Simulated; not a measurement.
The numbers below are computed, except where a source is named.
Fe2+, configuration [Ar] 3d6. Code: a radial shooting solver on a logarithmic mesh with Libxc functionals. Model: scalar-relativistic Kohn-Sham, PW91, spin-polarised, spherical densities, finite nucleus; open shells are filled with parallel spins first; Fermi nuclear charge, rms radius 3.7377 fm.

Unscreened Slater integrals over Kohn-Sham orbitals (hartree). They are taken over the spin-up orbitals.

F0(3d,3d): 0.87360
F2(3d,3d): 0.40014
F4(3d,3d): 0.24814
F0(3d,3p): 0.95340
F2(3d,3p): 0.44711
G1(3d,3p): 0.55493
G3(3d,3p): 0.33492
F0(3d,3s): 0.97547
G2(3d,3s): 0.42018
F0(3p,3p): 1.0560
F2(3p,3p): 0.52760
F0(3p,3s): 1.0825
G1(3p,3s): 0.71699
F0(3s,3s): 1.1116

Derived for the open shells (J is the average intra-shell exchange parameter used in DFT+U). 3d: Racah B = F2/49 - 5 F4/441 = 0.005353 hartree, C = 35 F4/441 = 0.01969 hartree, C/B = 3.68, F4/F2 = 0.620, J = (F2 + F4)/14 = 0.04631 hartree.

Timing: the run behind this took 0.24 s of wall time on one thread (processor not recorded).
